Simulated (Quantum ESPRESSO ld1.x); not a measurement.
Values are calculated unless marked as measured or tabulated.
All-electron atom: the antimony ion Sb+ in [Kr] 4d10 5s2 5p2 (the NIST ground configuration).

Level of theory: Dirac Kohn-Sham, BLYP, spin-unpolarised, spherical densities, point nucleus; open shells fill j = l - 1/2 first (ld1.x of Quantum ESPRESSO 7.5).

Energy parts (hartree):
part                     energy
total                  -6483.88
kinetic                 6842.68
electron-nucleus      -15729.60
Hartree                 2574.08
exchange-correlation    -171.03

Orbitals (lengths in bohr, moments of r in powers of bohr):
| orbital | occ. | eigenvalue (hartree) | <r^2> | small-component weight |
|---|---|---|---|---|
| 1s1/2 | 2 | -1113.42 | 0.001094 | 3.52e-02 |
| 2s1/2 | 2 | -169.628 | 0.01767 | 7.47e-03 |
| 2p1/2 | 2 | -158.724 | 0.01311 | 7.49e-03 |
| 2p3/2 | 4 | -149.465 | 0.01441 | 7.14e-03 |
| 3s1/2 | 2 | -33.4844 | 0.1249 | 2.18e-03 |
| 3p1/2 | 2 | -29.0276 | 0.1197 | 2.12e-03 |
| 3p3/2 | 4 | -27.3196 | 0.1281 | 2.02e-03 |
| 3d3/2 | 4 | -19.4463 | 0.1092 | 1.91e-03 |
| 3d5/2 | 6 | -19.0913 | 0.1117 | 1.88e-03 |
| 4s1/2 | 2 | -5.75415 | 0.7072 | 6.00e-04 |
| 4p1/2 | 2 | -4.24676 | 0.7912 | 5.39e-04 |
| 4p3/2 | 4 | -3.92990 | 0.8480 | 5.09e-04 |
| 4d3/2 | 4 | -1.54846 | 1.234 | 3.64e-04 |
| 4d5/2 | 6 | -1.50262 | 1.267 | 3.56e-04 |
| 5s1/2 | 2 | -0.74667 | 5.297 | 9.14e-05 |
| 5p1/2 | 2 | -0.44924 | 7.862 | 6.12e-05 |
| 5p3/2 | 0 | -0.42234 | 8.508 | 5.66e-05 |

The highest occupied level is 5p1/2 at -12.225 eV. Summed over all electrons, <r^2> = 47.48 bohr^2, which gives a Langevin (diamagnetic) susceptibility term of -37.6 x 10^-6 cm^3/mol. For comparison, the ionisation energy in NIST's Atomic Spectra Database is 16.63 eV (measured). In exact Kohn-Sham theory the highest level is minus the ionisation energy, but local and semilocal functionals leave it too shallow, through self-interaction and a potential that decays too fast; potentials with the right tail come closer.

Beside tabulated values, note that spin-unpolarised runs miss the spin-polarisation part of the exchange energy of open shells.

Time and hardware: the run behind this needed 0.83 s (wall time) on one thread (processor not recorded).
